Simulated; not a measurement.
Input (FCI/STO-3G):

Input:
```yaml
crystal:
  periodic: [false, false, false]
  atoms:
    - {symbol: F, position_ang: [-1.06766455, 0.17829164, 0.08160524]}
    - {symbol: B, position_ang: [0.01285037, -0.42597947, -0.36382718]}
    - {symbol: O, position_ang: [1.19309114, 0.06565907, 0.13558608]}
basis:
  gaussian:
    orbitals: STO-3G
magnetization: {spin_polarized: true, initial_magnetization: 2}
correlation: {method: fci, electrons: outside_noble_gas}
```

Output:

```
WARN dft: RAYON_NUM_THREADS=1 ignored (pool sized by the plan → 1); use --threads N
Functional definition: HF
integrals: 0.00 GiB planned
250 factors; integrals over basis functions are off by at most 4.9e-8 eV
mean field: 0.04 GiB planned
mean field evaluation 1: about -5337.7484 eV, gradient 1.4e1 eV
mean field evaluation 2: about -5337.8183 eV, gradient 1.4e1 eV
mean field evaluation 4: about -5339.8337 eV, gradient 2.2e0 eV
mean field evaluation 8: about -5339.9580 eV, gradient 1.6e-1 eV
mean field evaluation 16: about -5338.9787 eV, gradient 3.6e0 eV
mean field evaluation 32: about -5339.6686 eV, gradient 1.2e0 eV
mean field -5339.95815677 eV, -196.2398427078 hartree, gradient 2.2e-6 eV, S^2 2.003586; 6 other end points of the search recorded, 0 dependent functions left out
determinant -5339.95815677 eV, -196.2398427078 hartree, with singles and doubles -5342.22791048 eV, -196.3232546178 hartree
determinant -5339.39752318 eV, -196.2192398031 hartree, with singles and doubles -5341.61784628 eV, -196.3008351723 hartree
3 core orbitals not correlated
reference -5339.92231814 eV, -196.2385256622 hartree; 9, 7 occupied and 3, 5 virtual orbitals, 250 factors
configuration interaction: 0.06 GiB planned
state -5342.45821757 eV, -196.3317182475 hartree
Total energy: -5342.45821757 eV, -196.3317182475 hartree
```
